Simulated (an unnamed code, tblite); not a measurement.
Removing and adding an electron: NiI2(THF)2 (C8H16I2NiO2). The state is a triplet with charge 0. Geometry: r2SCAN-D4/def2-SVP. The unnamed code, gas phase; energy differences of separate SCF runs; the oxidised species was run as a quartet alone; the reduced species was run as a doublet alone.

```tsv
atom	x (Å)	y (Å)	z (Å)
Ni1	-1.3585	-0.6575	-0.3332
I2	-1.3626	-1.5763	-2.6929
I3	-2.9537	-0.5171	1.6283
O4	-0.5961	1.1842	-0.5525
C5	-1.5853	2.1786	-0.9472
C6	-0.8175	3.1657	-1.8116
C7	0.2309	2.2653	-2.4696
C8	0.6273	1.3575	-1.3207
H9	-2.0198	2.5979	-0.0283
H10	-2.3766	1.6609	-1.5181
H11	-1.4715	3.6746	-2.5351
H12	-0.3331	3.9357	-1.1875
H13	-0.2260	1.6646	-3.2737
H14	1.0864	2.8177	-2.8862
H15	0.9725	0.3590	-1.6257
H16	1.3750	1.8259	-0.6560
O17	0.3515	-1.2960	0.4975
C18	0.4168	-2.7432	0.6534
C19	1.2470	-2.9597	1.9081
C20	0.8841	-1.7313	2.7462
C21	0.8473	-0.6370	1.6962
H22	0.8448	-3.1580	-0.2705
H23	-0.6152	-3.1182	0.7739
H24	1.0062	-3.9124	2.4026
H25	2.3236	-2.9618	1.6672
H26	-0.1181	-1.8501	3.1907
H27	1.6031	-1.5200	3.5518
H28	0.1640	0.1935	1.9255
H29	1.8534	-0.2424	1.4674
```

In the def2 sets I takes a core potential; there is no spin–orbit coupling. The xTB rows come from tblite. LC-ωPBE has ω = 0.4 bohr⁻¹. Single mean-field runs in def2-TZVP are fitted with def2-universal-jkfit.

| level | −HOMO (eV) | vertical IE (eV) | −LUMO (eV) | vertical EA (eV) | HOMO–LUMO gap (eV) | IE − EA (eV) | remarks |
| --- | --- | --- | --- | --- | --- | --- | --- |
| GFN2-xTB | – | 12.64 | – | 7.68 | – | 4.96 | – |
| PBE-D4/def2-TZVP | 4.86 | 7.19 | 4.21 | 1.55 | 0.65 | 5.64 | HOMO above zero (-1 doublet) |
| PBE0-D4/def2-TZVP | 6.32 | 7.93 | 2.78 | 1.42 | 3.54 | 6.51 | – |
| ωB97X-V/def2-TZVP | 8.50 | 8.31 | 0.76 | 1.57 | 7.74 | 6.74 | – |

Task: Estimate the rows for GFN1-xTB, BLYP-D4/def2-TZVP, r2SCAN-D4/def2-TZVP, LC-ωPBE/def2-TZVP.

Result: 
| level | −HOMO (eV) | vertical IE (eV) | −LUMO (eV) | vertical EA (eV) | HOMO–LUMO gap (eV) | IE − EA (eV) | remarks |
| --- | --- | --- | --- | --- | --- | --- | --- |
| GFN1-xTB | – | 12.20 | – | 5.96 | – | 6.24 | – |
| BLYP-D4/def2-TZVP | 4.70 | 7.07 | 4.05 | 1.44 | 0.64 | 5.63 | HOMO above zero (-1 doublet) |
| r2SCAN-D4/def2-TZVP | 5.35 | 7.56 | 3.90 | 1.24 | 1.44 | 6.32 | HOMO above zero (-1 doublet) |
| LC-ωPBE/def2-TZVP | 8.80 | 8.34 | 0.93 | 1.77 | 7.87 | 6.57 | – |

Relaxing the reduced species (r2SCAN-D4/def2-SVP) changes its energy by -0.55 eV at PBE-D4/def2-TZVP, so the adiabatic electron affinity to this nearest minimum is 2.10 eV. On the way the bond Ni1–O17 breaks. At PBE0-D4/def2-TZVP it is 1.90 eV. The highest occupied level of the relaxed charge -1 doublet lies above zero (up to 0.18 eV). By energy differences its removal costs 2.10 eV (each at its own geometry, to the charge 0 triplet, at PBE-D4/def2-TZVP); self-interaction error and the lack of diffuse functions both raise the level.     A HOMO above zero means that the electron is unbound at that level or that self-interaction error raises the level; the energy of removing that electron tells which. HOMO and LUMO are the levels of the spin that leaves or enters (xTB has no such levels and no spin-polarisation term). Other spin states of the ions may lie lower, which would lower the ionisation energy or raise the affinity. Raw xTB energy differences between charge states are shifted by several eV; the methods need an empirical correction for them. Sets without diffuse functions give affinities that are too small.

Wall-clock times with 29 atoms in the input: PBE-D4/def2-TZVP single point in the unnamed code (4 runs), 18 to 73 s each on one NVIDIA H100 GPU, with 2 threads; LC-wPBE/def2-TZVP single point in the unnamed code (3 runs), 25 to 29 s each on one NVIDIA H100 GPU, with 2 threads; PBE0-D4/def2-TZVP single point in the unnamed code (3 runs), 23 to 31 s each on one NVIDIA H100 GPU, with 2 threads; r2SCAN-D4/def2-TZVP single point in the unnamed code (3 runs), 26 to 55 s each on one NVIDIA H100 GPU, with 2 threads; BLYP-D4/def2-TZVP single point in the unnamed code (3 runs), 17 to 38 s each on one NVIDIA H100 GPU, with 2 threads; wB97X-V/def2-TZVP single point in the unnamed code (3 runs), 25 to 47 s each on one NVIDIA H100 GPU, with 2 threads. They ran on 2 threads of AMD EPYC 7R13, plus one NVIDIA H100 GPU. Each time covers all that its run computed. The hosts and some GPUs were shared, and the unnamed code was a development build.
